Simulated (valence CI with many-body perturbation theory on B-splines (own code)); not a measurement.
The numbers below are computed, except where a source is named.
## Bk74+: magnetic and hyperfine properties of the levels

Method: relativistic CI+MBPT: five valence electrons over a frozen Dirac-Fock core [Ar], a basis of 7 s, 7 p, 8 d, 6 f, 4 g, 1 h functions for each j, with the one-electron correlation potential Σ1 (screened to all orders), the two-electron term Σ2, the three-electron term Σ3, Breit, model QED; selected single and double excitations, second order for the rest (own B-spline code, finite nucleus).

The last digits are not significant, and no measured levels were compared; by estimate large intervals hold to a few tenths of a per cent, small ones and those within an open d or f shell to about a per cent. The list stops below the first excitations out of the core. Only levels of the ground parity were solved; by the run's estimate the other parity begins above the list, which can be wrong where configurations are misplaced.

A/g_I is the dipole constant over the nuclear g factor μ/I (μ in nuclear magnetons, uniformly magnetised nucleus), B/Q the quadrupole constant per barn. Both hold the static response of the core; the bare values leave it out. Large factors of s and p1/2 electrons are usually good to 5 to 10 %; those of open d and f shells near neutrality can be off by tens of per cent, and small factors of p3/2, d and f electrons come from cancelling terms and can be off by a factor of two or in sign, in half-filled shells by more. B is blank for J = 1/2, where it vanishes, and for nearly pure S terms. Energies count from the lowest level.

Levels are named by their leading jj configuration (3d3/2^4 stands for four electrons in 3d with j = 3/2), which in mixed levels can hold well under half, so a name can repeat and another be missing. Letters in brackets count levels of one name in rising energy.

```
                      Level  E (cm⁻¹)      g  A/g_I (MHz)  A/g_I bare  B/Q (MHz/b)  B/Q bare
      (3d3/2^4 3d5/2) J=5/2         0  1.207        99500      102000       206000    206000
(3d3/2^3 3d5/2^2) J=5/2 [a]   1916600  1.298        55800       58800        64000     63600
   (3d3/2^3 3d5/2^2) J=11/2   2031600  1.076       151000      152000       -28900    -30000
(3d3/2^3 3d5/2^2) J=7/2 [a]   2033000  1.152       113000      115000       214000    215000
(3d3/2^3 3d5/2^2) J=3/2 [a]   2067100  1.090       153000      155000       178000    178000
    (3d3/2^3 3d5/2^2) J=9/2   2111300  1.114       133000      134000       225000    226000
(3d3/2^3 3d5/2^2) J=5/2 [b]   2166500  1.109       136000      138000       -25100    -24900
(3d3/2^3 3d5/2^2) J=7/2 [b]   2210800  1.047       165000      166000      -244000   -245000
    (3d3/2^3 3d5/2^2) J=1/2   2238400  1.677       -85500      -79600                       
(3d3/2^3 3d5/2^2) J=3/2 [b]   2447900  0.804       264000      264000      -252000   -253000
```

Run time: the run behind this took 86 s of wall time on one thread of Arm Neoverse V1. The host was shared with other jobs.
